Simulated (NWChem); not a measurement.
GaH$_{3}$O$_{2}$F$_{2}$; SMILES of its parts O.[F][Ga]([F])[OH]

```xyz
8

Ga     0.0132     0.1894     0.1319
F      1.6482    -0.2888     0.6327
F     -0.1905     1.7861    -0.5936
O     -1.3875    -0.6596     0.9146
H     -2.1461    -0.0669     1.0638
O     -0.0363    -1.2992    -1.3441
H     -0.7687    -1.7930    -0.9033
H      0.7771    -1.8182    -1.1658
```
Atoms are numbered in this order, from 1.

All runs: NWChem. Medium grid unless said otherwise, to which SCAN and Minnesota functionals are sensitive. Coordinates come from a PBE-D3(BJ)/def2-SVP optimisation.

Task: Among these, which level gives the highest value of “orbital gap (eV)”?
A) MN15/def2-SVP
B) PBE/def2-SVP
C) KT2/def2-SVP
D) LC-wPBE (HJS exchange hole, range parameter 0.4 per bohr)/def2-SVP

Result: D, LC-wPBE (HJS exchange hole, range parameter 0.4 per bohr)/def2-SVP. Values: KT2/def2-SVP 5.41; PBE/def2-SVP 5.42; MN15/def2-SVP 10.00; LC-wPBE (HJS exchange hole, range parameter 0.4 per bohr)/def2-SVP 13.54
